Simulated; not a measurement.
# Nudged elastic band run: C2H9AlAsB

The input (input.yaml):

```yaml
crystal:
  periodic: [false, false, false]
  atoms:
    - { symbol: C, position_ang: [-1.779113, 0.687236, 0.007374] }
    - { symbol: B, position_ang: [-0.45101, -0.071108, 0.303984] }
    - { symbol: Al, position_ang: [1.266597, 0.505004, 1.395589] }
    - { symbol: C, position_ang: [-0.125986, -1.380679, -0.443447] }
    - { symbol: As, position_ang: [1.174561, -0.46336, -1.636645] }
    - { symbol: H, position_ang: [-2.467712, 0.417374, 0.836309] }
    - { symbol: H, position_ang: [-1.716861, 1.787133, 0.041668] }
    - { symbol: H, position_ang: [-2.296935, 0.384322, -0.922009] }
    - { symbol: H, position_ang: [1.82619, 1.999827, 1.609703] }
    - { symbol: H, position_ang: [2.227784, -0.692834, 1.90343] }
    - { symbol: H, position_ang: [-0.896327, -1.855223, -1.078276] }
    - { symbol: H, position_ang: [0.479586, -2.147471, 0.066347] }
    - { symbol: H, position_ang: [2.214518, -0.135787, -0.517097] }
    - { symbol: H, position_ang: [0.531808, 0.936267, -1.538129] }
basis:
  gaussian: { orbitals: def2-mTZVP }
hamiltonian:
  xc: lda
neb:
  order_check: false
  images: 5
  f_tol: 0.05
  max_iterations: 60
  final_atoms:
    - { symbol: C, position_ang: [-2.01337303, 0.62317446, 0.24192289] }
    - { symbol: B, position_ang: [-0.56117285, 0.10941591, 0.33984697] }
    - { symbol: Al, position_ang: [1.18968697, 0.72713769, 1.4517696] }
    - { symbol: C, position_ang: [-0.03254628, -1.06531487, -0.54970941] }
    - { symbol: As, position_ang: [1.69948519, -0.24879731, -0.96814089] }
    - { symbol: H, position_ang: [-2.56165458, 0.06529869, 1.03540314] }
    - { symbol: H, position_ang: [-2.16574786, 1.68470878, 0.49417465] }
    - { symbol: H, position_ang: [-2.53701318, 0.38543791, -0.70196932] }
    - { symbol: H, position_ang: [1.80806959, 2.19922926, 1.63843218] }
    - { symbol: H, position_ang: [1.82327213, -0.48820119, 2.30970854] }
    - { symbol: H, position_ang: [-0.62250803, -1.44569053, -1.40074522] }
    - { symbol: H, position_ang: [0.25981068, -1.91282372, 0.10160038] }
    - { symbol: H, position_ang: [2.41253978, -1.30304762, -1.82761815] }
    - { symbol: H, position_ang: [1.28825147, 0.64017353, -2.13587435] }
  initial_path:
    images:
      - { positions_ang: [[-1.779113, 0.687236, 0.007374], [-0.45101, -0.071108, 0.303984], [1.266597, 0.505004, 1.395589], [-0.125986, -1.380679, -0.443447], [1.174561, -0.46336, -1.636645], [-2.467712, 0.417374, 0.836309], [-1.716861, 1.787133, 0.041668], [-2.296935, 0.384322, -0.922009], [1.82619, 1.999827, 1.609703], [2.227784, -0.692834, 1.90343], [-0.896327, -1.855223, -1.078276], [0.479586, -2.147471, 0.066347], [2.214518, -0.135787, -0.517097], [0.531808, 0.936267, -1.538129]] }
      - { positions_ang: [[-1.73940844, 0.71366699, 0.09707745], [-0.40059237, -0.02012271, 0.31493131], [1.17499834, 0.54776479, 1.5387063], [-0.04040635, -1.28818592, -0.51219319], [1.24517269, -0.50120773, -1.76735421], [-2.39506456, 0.50585518, 0.96605898], [-1.65524383, 1.82394064, 0.05907498], [-2.29267822, 0.39309062, -0.80232328], [1.42912848, 1.93788511, 2.03975541], [2.29605366, -0.49899071, 1.93304173], [-0.88792163, -1.72221244, -1.10393659], [0.47855545, -2.08624366, 0.02845975], [2.33793812, -0.4385919, -0.73633761], [0.43656867, 0.60405273, -2.02616003]] }
      - { positions_ang: [[-1.69970388, 0.74009798, 0.1867809], [-0.35017474, 0.03086258, 0.32587862], [1.08339968, 0.59052557, 1.68182359], [0.04517331, -1.19569285, -0.58093938], [1.31578438, -0.53905546, -1.89806341], [-2.32241713, 0.59433637, 1.09580896], [-1.59362666, 1.86074827, 0.07648196], [-2.28842144, 0.40185925, -0.68263757], [1.03206695, 1.87594323, 2.46980781], [2.36432331, -0.30514742, 1.96265347], [-0.87951626, -1.58920188, -1.12959718], [0.4775249, -2.02501633, -0.00942751], [2.46135825, -0.74139679, -0.95557822], [0.34132933, 0.27183846, -2.51419105]] }
      - { positions_ang: [[-1.65999932, 0.76652897, 0.27648436], [-0.29975711, 0.08184788, 0.33682593], [0.99180102, 0.63328636, 1.82494089], [0.13075296, -1.10319977, -0.64968556], [1.38639606, -0.57690318, -2.02877262], [-2.24976969, 0.68281755, 1.22555894], [-1.53200949, 1.89755591, 0.09388894], [-2.28416465, 0.41062787, -0.56295185], [0.63500543, 1.81400134, 2.89986022], [2.43259297, -0.11130413, 1.9922652], [-0.87111089, -1.45619132, -1.15525777], [0.47649435, -1.96378899, -0.04731476], [2.58477837, -1.04420169, -1.17481883], [0.24609, -0.0603758, -3.00222208]] }
      - { positions_ang: [[-1.77779056, 0.71874414, 0.26496387], [-0.38689569, 0.09103722, 0.33783294], [1.05776301, 0.66457014, 1.70055046], [0.07631988, -1.09057147, -0.61636018], [1.49075911, -0.46753456, -1.67522871], [-2.35373132, 0.47697793, 1.16217367], [-1.74325562, 1.82660686, 0.22731751], [-2.3684475, 0.40223122, -0.60929101], [1.02602681, 1.94241065, 2.4793842], [2.22948602, -0.23693648, 2.09807965], [-0.78824327, -1.45269106, -1.23708692], [0.40426646, -1.94680056, 0.00232362], [2.52736551, -1.13048367, -1.3924186], [0.59347716, 0.17314064, -2.7134395]] }
      - { positions_ang: [[-1.89558179, 0.6709593, 0.25344338], [-0.47403427, 0.10022656, 0.33883996], [1.12372499, 0.69585391, 1.57616003], [0.0218868, -1.07794317, -0.5830348], [1.59512215, -0.35816594, -1.3216848], [-2.45769295, 0.27113831, 1.09878841], [-1.95450174, 1.75565782, 0.36074608], [-2.45273034, 0.39383457, -0.65563016], [1.4170482, 2.07081996, 2.05890819], [2.02637908, -0.36256884, 2.20389409], [-0.70537565, -1.44919079, -1.31891607], [0.33203857, -1.92981214, 0.051962], [2.46995265, -1.21676564, -1.61001838], [0.94086431, 0.40665709, -2.42465692]] }
      - { positions_ang: [[-2.01337303, 0.62317446, 0.24192289], [-0.56117285, 0.10941591, 0.33984697], [1.18968697, 0.72713769, 1.4517696], [-0.03254628, -1.06531487, -0.54970941], [1.69948519, -0.24879731, -0.96814089], [-2.56165458, 0.06529869, 1.03540314], [-2.16574786, 1.68470878, 0.49417465], [-2.53701318, 0.38543791, -0.70196932], [1.80806959, 2.19922926, 1.63843218], [1.82327213, -0.48820119, 2.30970854], [-0.62250803, -1.44569053, -1.40074522], [0.25981068, -1.91282372, 0.10160038], [2.41253978, -1.30304762, -1.82761815], [1.28825147, 0.64017353, -2.13587435]] }
```

Launched with:

```bash
$ dft run input.yaml --threads 2 --pin off --max-ram 3072MiB --backend cpu --events-out ev --progress --plain --runs-dir out
```

Output, in part (warnings, iteration lines, the closing report on the highest movable image, with atoms numbered from 0):

```
NEB end point (image 0): max|allowed force component| = 1.368e-2 eV/Å (the criterion of neb.relax_end_points is 1.000e-2)
NEB end point (image 6): max|allowed force component| = 1.235e-2 eV/Å (the criterion of neb.relax_end_points is 1.000e-2)
NEB iter   1: max|band force component| = 7.262e0 eV/Å  barrier→ = 3.6925 eV  barrier← = 3.5615 eV  Δτ_max = 0.2000 Å  (276 SCF iters)
NEB iter   2: max|band force component| = 3.272e0 eV/Å  barrier→ = 2.5466 eV  barrier← = 2.4156 eV  Δτ_max = 0.2000 Å  (152 SCF iters)
NEB iter   3: max|band force component| = 1.538e0 eV/Å  barrier→ = 1.8382 eV  barrier← = 1.7072 eV  Δτ_max = 0.2000 Å  (148 SCF iters)
NEB iter   4: max|band force component| = 6.122e-1 eV/Å  barrier→ = 1.5427 eV  barrier← = 1.4117 eV  Δτ_max = 0.2000 Å  (149 SCF iters)
NEB iter   5: max|band force component| = 1.070e0 eV/Å  barrier→ = 1.6815 eV  barrier← = 1.5505 eV  CI = image 3  Δτ_max = 0.2000 Å  (154 SCF iters)
NEB iter   6: max|band force component| = 6.338e-1 eV/Å  barrier→ = 1.5260 eV  barrier← = 1.3950 eV  CI = image 3  Δτ_max = 0.2000 Å  (158 SCF iters)
NEB iter   7: max|band force component| = 5.444e-1 eV/Å  barrier→ = 1.3447 eV  barrier← = 1.2137 eV  CI = image 3  Δτ_max = 0.2000 Å  (152 SCF iters)
NEB iter   8: max|band force component| = 4.987e-1 eV/Å  barrier→ = 1.1857 eV  barrier← = 1.0547 eV  CI = image 3  Δτ_max = 0.2000 Å  (152 SCF iters)
NEB iter   9: max|band force component| = 3.794e-1 eV/Å  barrier→ = 1.0942 eV  barrier← = 0.9632 eV  CI = image 3  Δτ_max = 0.2000 Å  (153 SCF iters)
NEB iter  10: max|band force component| = 2.431e-1 eV/Å  barrier→ = 1.0591 eV  barrier← = 0.9281 eV  CI = image 3  Δτ_max = 0.2000 Å  (154 SCF iters)
NEB iter  11: max|band force component| = 1.597e-1 eV/Å  barrier→ = 1.0389 eV  barrier← = 0.9078 eV  CI = image 3  Δτ_max = 0.2000 Å  (153 SCF iters)
NEB iter  12: max|band force component| = 2.537e-1 eV/Å  barrier→ = 1.0364 eV  barrier← = 0.9054 eV  CI = image 3  Δτ_max = 0.1004 Å  (151 SCF iters)
NEB iter  13: max|band force component| = 1.199e-1 eV/Å  barrier→ = 1.0308 eV  barrier← = 0.8998 eV  CI = image 3  Δτ_max = 0.0582 Å  (157 SCF iters)
NEB iter  14: max|band force component| = 7.594e-2 eV/Å  barrier→ = 1.0267 eV  barrier← = 0.8957 eV  CI = image 3  Δτ_max = 0.0325 Å  (159 SCF iters)
NEB iter  15: max|band force component| = 3.227e-2 eV/Å  barrier→ = 1.0256 eV  barrier← = 0.8946 eV  CI = image 3  Δτ_max = 0.0000 Å  (345 SCF iters)
Total energy: -70186.52628169 eV, -2579.3072667157 hartree
Atom 0 at    -1.687780     0.731256     0.016233 Å, force     0.009202     0.012350    -0.013060 eV/Å
Atom 1 at    -0.439653    -0.136562     0.438620 Å, force     0.024121    -0.001954     0.028655 eV/Å
Atom 2 at     1.176674     0.509942     1.566034 Å, force    -0.014423    -0.009825    -0.012399 eV/Å
Atom 3 at    -0.226565    -1.497750    -0.299985 Å, force    -0.019174     0.020344    -0.028733 eV/Å
Atom 4 at     0.993542    -0.270269    -1.209505 Å, force    -0.017164    -0.017049    -0.002502 eV/Å
Atom 5 at    -2.504160     0.510172     0.730044 Å, force    -0.008104    -0.004738     0.005877 eV/Å
Atom 6 at    -1.531588     1.821343     0.074342 Å, force     0.001203    -0.008742     0.002085 eV/Å
Atom 7 at    -2.101084     0.498828    -0.985854 Å, force    -0.003665     0.004986     0.003368 eV/Å
Atom 8 at     1.444858     2.024104     2.040750 Å, force     0.001041     0.000110    -0.006499 eV/Å
Atom 9 at     2.419520    -0.528363     1.674757 Å, force     0.005014     0.007146     0.004587 eV/Å
Atom 10 at    -0.981921    -1.914220    -0.987260 Å, force     0.004962    -0.011599     0.000884 eV/Å
Atom 11 at     0.428464    -2.284672     0.101262 Å, force     0.005110    -0.001627     0.007505 eV/Å
Atom 12 at     2.472557    -0.244114    -0.934239 Å, force     0.011689     0.003006     0.012285 eV/Å
Atom 13 at     0.524236     0.751007    -2.196398 Å, force     0.000188     0.007593    -0.002053 eV/Å
Dipole moment:    -0.093245    -0.221831    -0.608718 e Å
```

The run converged. A vibrational analysis at the climbing image gives one clearly imaginary mode, 632i cm⁻¹: a first-order saddle point.

Final band (atoms are numbered from 1 in the order of the input):

```
image  path coordinate (Å)  energy (kJ/mol)  height of As5 over the plane of its neighbours (Å)
    0                 0.00              0.0                                               -0.88
    1                 0.54              1.4                                               -0.87
    2                 1.09             31.3                                               -0.60
    3                 1.64             99.0                                               -0.02
    4                 2.73             23.6                                                0.76
    5                 3.82             14.4                                                0.80
    6                 4.92             12.6                                                0.77
```

Time of the run: 3.4 min on 2 threads of Arm Neoverse V1 (shared host), peak memory 0.21 GiB.
